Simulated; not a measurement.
Effect of the nuclear size on neutral curium, [Rn] 5f7 6d1 7s2. Calculated with a radial shooting solver on a logarithmic mesh with Libxc functionals: Dirac Kohn-Sham, LDA (Slater exchange, Perdew-Wang correlation), spin-unpolarised, spherical densities, finite nucleus; open shells fill j = l - 1/2 first; Fermi nuclear charge, rms radius 5.8153 fm. The rms radius is varied about that value; shifts are against it.

rms radius (fm)  total energy shift (eV)  density at nucleus (e/bohr^3)  1s1/2 shift (meV)  2s1/2 shift (meV)  6s1/2 shift (meV)  6p1/2 shift (meV)  7s1/2 shift (meV)  6d3/2 shift (meV)  7p1/2 (empty) shift (meV)
4.8383                              -167                      9.686e+06             -63900             -11200              -36.4              0.625              -2.35               2.35                      0.966
5.5478                             -46.9                      8.891e+06             -17900              -3160              -10.2              0.173             -0.660              0.658                      0.271
5.8153                                 0                      8.633e+06              0.000              0.000              0.000              0.000              0.000              0.000                      0.000
6.0421                              40.4                      8.428e+06              15500               2720               8.81             -0.147              0.569             -0.567                     -0.233
6.8679                               192                      7.777e+06              73500              12900               41.9             -0.689               2.70              -2.70                      -1.11

Slopes of the eigenvalues against <r^2> in GHz/fm^2, as finite differences over the two radii next to the reference (eigenvalue slopes, not the field-shift constants of lines): 1s1/2 1410000, 2s1/2 248000, 6s1/2 803, 6p1/2 -13.5, 7s1/2 51.9, 6d3/2 -51.7, 7p1/2 (empty) -21.3.

Cost: 5 timed runs behind this took 0.17 to 0.18 s of wall time each (median 0.18 s), on one thread (processor not recorded).
